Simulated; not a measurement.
A set of 12 reactions (substitution), with CCSD(T)/CBS values in kJ/mol:

| reaction | ΔE |
| --- | --- |
| `CCC(C)N` + `[NH2][Al]([NH2])[OH]` → `C[NH][Al]([NH2])[OH]` + `CCCN` | 57.3 |
| `CO[SiH](F)S[SiH2]Cl` + `C[O][GeH]([F])[SH]` → `C[O][GeH]([F])[S]C` + `O[SiH](F)S[SiH2]Cl` | -45.4 |
| `CC1CCN1` + `[NH2][ZnH]` → `C[NH][ZnH]` + `C1CNC1` | 63.8 |
| `C[CH](C)[Mg][OH]` + `[OH][Zr]([OH])([OH])[Cl]` → `CC(C)[O][Zr]([OH])([OH])[Cl]` + `[OH][MgH]` | 10.4 |
| `CO[SiH](F)CC[SiH2]F` + NH₃ → `NC[SiH2]F` + `CO[SiH](C)F` | 34.1 |
| `CCCCCCCS` + `BO` → `BOCC` + `CCCCCS` | 34.2 |
| `CCOB(O)O` + `NBN` → `CCNBN` + `OB(O)O` | -13.9 |
| `C=CC[SiH2]F` + H–F → `FC[SiH2]F` + `C=C` | 92.3 |
| `CCC(C)(C)C(C)C` + `[CH3][Zr]([NH2])([OH])[OH]` → `C[O][Zr]([CH3])([NH2])[OH]` + `CCC(C)C(C)C` | 52.4 |
| `CCC(C)N` + `CCC(C)O` → `CC[C@H](C)O[C@@H](C)CC` + NH₃ | -9.9 |
| `Cl[C]1=[CH][AlH]1` + H–F → `F[C]1=[CH][AlH]1` + HCl | 29.5 |
| `[CH3][Al]([F])[NH][SiH3]` + `[OH][Ta]([OH])([OH])([F])[F]` → `C[O][Ta]([OH])([OH])([F])[F]` + `[F][AlH][NH][SiH3]` | 84.7 |

Computed with an electronic-structure code on PBE0-D4/def2-TZVP structures; ΔE is electronic, products minus reactants. CCSD(T)/CBS adds triple-zeta CCSD(T) − MP2 to the extrapolated MP2 energy (def2 sets, frozen cores). This one scheme is used for every species. Functionals use def2-TZVPP. B3LYP here is the variant with VWN-RPA as its local correlation; programs differ in this. Elements past krypton have def2 core potentials. For Ge, Mg, Ta, Zr outer-core shells are correlated without core-valence functions, which leaves a few kJ/mol of doubt a bond. Scalar relativity is left out up to krypton. Each species was taken in one conformer, which may not be the lowest.

(1) Give the mean, mean absolute and largest difference (level minus CCSD(T)/CBS, kJ/mol) for: PBE-D4, PBE0-D4, B3LYP-D4, ωB97M-V, r2SCAN, MP2/def2-TZVPP, SCS-MP2/def2-TZVPP, CCSD/def2-TZVPP, CCSD(T)/def2-TZVPP, HF/def2-QZVPP, MP2/def2-QZVPP, SCS-MP2/def2-QZVPP, HF/CBS(def2), MP2/CBS(def2). (Estimate.)

The largest T1 diagnostic in the set is 0.018, for `[OH][Ta]([OH])([OH])([F])[F]` (customary mark 0.02).

CCSD(T)/CBS is a level of theory with its own doubt, and the functionals carry their triple-zeta basis error, so these figures describe this set and don't rank the functionals.

Answers

(1) Computed: 
```
             level   mean  mean absolute  largest
            PBE-D4   -4.5            5.1    -11.8
           PBE0-D4   -3.1            3.8     -8.6
          B3LYP-D4   -6.4            7.9    -15.2
           ωB97M-V   -3.1            4.3    -13.8
            r2SCAN   -4.4            5.8    -12.1
    MP2/def2-TZVPP    2.0            3.3     11.0
SCS-MP2/def2-TZVPP   -2.4            3.0     -8.7
   CCSD/def2-TZVPP   -3.3            4.5     -8.8
CCSD(T)/def2-TZVPP   -2.5            3.3     -7.5
     HF/def2-QZVPP  -12.4           17.4    -33.5
    MP2/def2-QZVPP    3.4            4.7     13.0
SCS-MP2/def2-QZVPP   -1.0            1.8     -5.3
      HF/CBS(def2)  -12.4           17.4    -33.6
     MP2/CBS(def2)    4.5            6.1     14.5
```

Wall-clock times of runs on species here (2 to 27 atoms): PBE-D4/def2-TZVPP single point (45 runs), 0.2 to 14 s each on 2 to 6 threads, plus one NVIDIA H100 GPU for 14 of the runs; B3LYP-D4/def2-TZVPP single point (45 runs), 0.25 to 21 s each on 2 to 6 threads, plus one NVIDIA H100 GPU for 14 of the runs; wB97M-V/def2-TZVPP single point (45 runs), 0.55 to 35 s each on 2 to 6 threads, plus one NVIDIA H100 GPU for 14 of the runs; CCSD(T)/def2-QZVPP single point (8 runs), 0.75 to 37 s each on 2 to 4 threads, plus one NVIDIA H100 GPU for 3 of the runs; PBE0-D4/def2-TZVP relaxation (45 runs), 0.65 s to 3 min each on 2 to 6 threads, plus one NVIDIA H100 GPU for 17 of the runs; PBE0-D4/def2-TZVP vibrational analysis (26 runs), 1.2 s to 4.1 min each on 2 to 4 threads, plus one NVIDIA H100 GPU for 3 of the runs. They ran on various AMD EPYC, Arm Neoverse and Intel Xeon processors (where recorded). Some hosts and some GPUs were shared, so the times are rough. The program was a development build.
